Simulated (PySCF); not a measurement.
Electron correlation in Cl⁺ (chlorine, charge +1)

[Ne] 3s1 3p5, high-spin 3P determinant (an excited configuration). All numbers are calculated (PySCF 2.14, scalar relativity by spin-free X2C-1e, in aug-cc-pCVTZ-DK with one added diffuse shell each of s, p, d, f type (9s8p6d4f, 91 functions)). Frozen: [Ne]; 6 electrons correlated.

```json
{"level": "CCSD", "correlation energy (mhartree)": "-240.69"}
{"level": "(T)", "correlation energy (mhartree)": "-20.48"}
{"level": "CCSD(T)", "correlation energy (mhartree)": "-261.17"}
```

Diagnostics: T1 = 0.018, D1 = 0.0379, largest double amplitude 0.149.

Cost of the coupled-cluster step: roughly 40 core-seconds, for 6 correlated electrons.

Iterations:

```
CC2 = 0
CCSD nocc = (np.int64(4), np.int64(2)), nmo = (86, 86)
frozen orbitals [[0, 1, 2, 3, 4], [0, 1, 2, 3, 4]]
max_cycle = 100
direct = 0
conv_tol = 1e-08
conv_tol_normt = 1e-06
diis_space = 8
diis_start_cycle = 0
Init t2, MP2 energy = -0.176186140824221
Init E_corr(UCCSD) = -0.176186140824613
cycle = 1  E_corr(UCCSD) = -0.206922510061919  dE = -0.0307363692  norm(t1,t2) = 0.118099
cycle = 2  E_corr(UCCSD) = -0.220578700310446  dE = -0.0136561902  norm(t1,t2) = 0.0747813
cycle = 3  E_corr(UCCSD) = -0.241641576389835  dE = -0.0210628761  norm(t1,t2) = 0.0489442
cycle = 4  E_corr(UCCSD) = -0.238829893085198  dE = 0.0028116833  norm(t1,t2) = 0.00780328
cycle = 5  E_corr(UCCSD) = -0.241245652477916  dE = -0.00241575939  norm(t1,t2) = 0.00519512
cycle = 6  E_corr(UCCSD) = -0.240884367928785  dE = 0.000361284549  norm(t1,t2) = 0.00243883
cycle = 7  E_corr(UCCSD) = -0.240624021700126  dE = 0.000260346229  norm(t1,t2) = 0.00120027
cycle = 8  E_corr(UCCSD) = -0.240699134150415  dE = -7.51124503e-05  norm(t1,t2) = 0.000399121
cycle = 9  E_corr(UCCSD) = -0.24067542488681  dE = 2.37092636e-05  norm(t1,t2) = 0.000161838
cycle = 10  E_corr(UCCSD) = -0.240687920512845  dE = -1.2495626e-05  norm(t1,t2) = 7.0318e-05
cycle = 11  E_corr(UCCSD) = -0.240685311131391  dE = 2.60938145e-06  norm(t1,t2) = 6.39865e-05
cycle = 12  E_corr(UCCSD) = -0.240686124121444  dE = -8.12990053e-07  norm(t1,t2) = 2.6082e-05
cycle = 13  E_corr(UCCSD) = -0.24068623166047  dE = -1.07539026e-07  norm(t1,t2) = 5.39495e-06
cycle = 14  E_corr(UCCSD) = -0.24068610130297  dE = 1.30357499e-07  norm(t1,t2) = 1.73683e-06
cycle = 15  E_corr(UCCSD) = -0.240686116928889  dE = -1.5625919e-08  norm(t1,t2) = 6.65225e-07
cycle = 16  E_corr(UCCSD) = -0.240686112616202  dE = 4.31268704e-09  norm(t1,t2) = 3.37975e-07
UCCSD converged
E(UCCSD) = -460.1719207080955  E_corr = -0.2406861126162024
UCCSD(T) correction = -0.0204754108262522
```
